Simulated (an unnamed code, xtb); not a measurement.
**Redistribution: BH2(SH) + B(CH3)2(SH) → BH(SH)2 + BH(CH3)2**

Species: BH2(SH), singlet; B(CH3)2(SH), singlet; BH(SH)2, singlet; BH(CH3)2, singlet. The partners trade H for SH; both sit on B, so the bond types are kept.

Shapes, held fixed at every level: PBE0-D4/def2-TZVP. Flexible molecules stand in one conformer, not always the lowest. Programs: unnamed code, xtb 6.7.1, xtb 6.7.1 later snapshot. The zero-point and thermal change to 298 K, harmonic and unscaled (PBE0-D4/def2-TZVP), is -1.6 kJ/mol.

```tsv
level	kind	ΔH(298 K) (kJ/mol)	less CCSD(T)/CBS estimate
GFN1-xTB	semi-empirical	+13.8	-5.8
SPW92/def2-TZVPP	LDA	+17.5	-2.1
PBE-D4/def2-TZVPP	GGA	+17.0	-2.6
r2SCAN-D4/def2-TZVPP	meta-GGA	+16.8	-2.8
MP2/def2-TZVPP	perturbation theory	+20.1	+0.5
CCSD/def2-SVP	coupled cluster or CI	+22.1	+2.5
CCSD(T)/def2-TZVPP	coupled cluster or CI	+20.9	+1.3
CCSD/def2-TZVPP	coupled cluster or CI	+19.9	+0.3
CCSD(T)/CBS estimate	coupled cluster or CI	+19.6	0.0
```

The highest level, CCSD(T)/CBS estimate, gives ΔH(298 K) = +19.6 kJ/mol; the levels span +13.8 to +22.1. The column of differences is taken from that level and isn't an error. No measured value is set beside it here. The CBS estimate extrapolates MP2 from def2-TZVPP and def2-QZVPP and adds CCSD(T) − MP2 in the triple-zeta set, cores frozen.

The unnamed code was a development build.
